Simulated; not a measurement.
Nd2+, 58 electrons, occupied as [Xe] 4f4. All-electron calculation, Dirac Kohn-Sham, PBE, spin-unpolarised, spherical densities, finite nucleus; open shells fill j = l - 1/2 first; Fermi nuclear charge, rms radius 4.9123 fm. Program: a radial shooting solver on a logarithmic mesh with Libxc functionals.

Normalised radial functions P(r) = r R(r) (large component), r in bohr:

```
   r/bohr * 5s1/2, o 4f5/2 (the largest magnitude, 0.975, reaches the edge; | marks zero, & curves that meet)
 0.001506                             o*
 0.002025                             o *
 0.002723                             o *
 0.003632                             o  *
 0.004883                             o  *
 0.006564                             o   *
 0.008826                             o   *
  0.01177                             o   *
  0.01583                             o   *
  0.02128                             o *
  0.02838                             &
  0.03816                          *  o
   0.0513                       *     o
  0.06842                      *      o
  0.09199                         *   |o
   0.1237                             | &
   0.1663                             |    o  *
   0.2218                             |        &
   0.2982                             *              o
   0.4009                  *          |                    o
   0.5347                *            |                         o
   0.7189                             *                         o
   0.9665                             |                  *    o
    1.289                             |                  o       *
    1.733                             |            o        *
     2.33                             |       o  *
    3.133                             |  *o
    4.178                             |*o
    5.618                             *o
    7.553                             &
```

5s1/2: eigenvalue -53.299 eV, 4 radial nodes at r = 0.0290, 0.115, 0.302, 0.719 bohr, <r> = 1.47 bohr, 90 % of the charge inside 2.12 bohr. 4f5/2: eigenvalue -14.666 eV, 0 radial nodes, <r> = 1.08 bohr, 90 % of the charge inside 1.91 bohr.

Timing: the calculation behind this took 0.14 s of wall time on one thread (processor not recorded).
